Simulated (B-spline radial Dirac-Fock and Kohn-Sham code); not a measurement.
## Magnetic form factor of the 3d shell of Cm⁷⁷⁺

System: Cm⁷⁷⁺, [Ar] 3d1.

Input of the calculation (task.json; shells as n, l, electrons):

```json
{"items": [{
  "Z": 96,
  "q": 77,
  "cfg": [[1, 0, 2], [2, 0, 2], [2, 1, 6], [3, 0, 2], [3, 1, 6], [3, 2, 1]],
  "A": 247,
  "rrms": 5.8153,
  "do": ["scatter"],
  "s": [0.0, 0.05, 0.1, 0.15, 0.2, 0.25, 0.3, 0.35, 0.4, 0.45, 0.5, 0.6, 0.7, 0.8, 0.9, 1.0, 1.1, 1.2, 1.4, 1.6, 1.8, 2.0, 2.5, 3.0, 3.5, 4.0, 5.0, 6.0],
  "pz": [0, 0.1, 0.2, 0.3, 0.4, 0.5, 0.6, 0.8, 1.0, 1.2, 1.4, 1.6, 1.8, 2.0, 2.5, 3.0, 4.0, 5.0, 7.0, 10.0, 15.0, 20.0, 30.0, 40.0, 60.0, 100.0],
  "hv_scatter": [1000, 5000, 8047.8, 10000, 50000, 100000, 200000, 500000]
}]}
```

Command: `python xray_run.py task.json out`

Calculated with a radial finite-basis atomic code, using relativistic Hartree-Fock (Dirac-Fock) wave functions, averaged over the configuration. ⟨j_K⟩ is the integral of the 3d radial density with the spherical Bessel function j_K(4πsr), s = sin θ/λ.

```
s (Å⁻¹)    ⟨j0⟩    ⟨j2⟩    ⟨j4⟩
      0  1.0000  0.0000  0.0000
   0.05  0.9997  0.0001  0.0000
    0.1  0.9988  0.0005  0.0000
   0.15  0.9972  0.0011  0.0000
    0.2  0.9951  0.0020  0.0000
   0.25  0.9923  0.0031  0.0000
    0.3  0.9890  0.0044  0.0000
   0.35  0.9850  0.0060  0.0000
    0.4  0.9805  0.0078  0.0000
   0.45  0.9753  0.0098  0.0000
    0.5  0.9696  0.0121  0.0001
    0.6  0.9566  0.0172  0.0001
    0.7  0.9413  0.0232  0.0002
    0.8  0.9241  0.0299  0.0004
    0.9  0.9049  0.0372  0.0006
      1  0.8839  0.0452  0.0009
    1.1  0.8613  0.0537  0.0013
    1.2  0.8372  0.0627  0.0018
    1.4  0.7850  0.0816  0.0031
    1.6  0.7288  0.1013  0.0051
```

Radial moments of the shell: ⟨r²⟩ = 0.01674, ⟨r⁴⟩ = 0.0004655, ⟨r⁶⟩ = 1.939e-05 in powers of bohr.
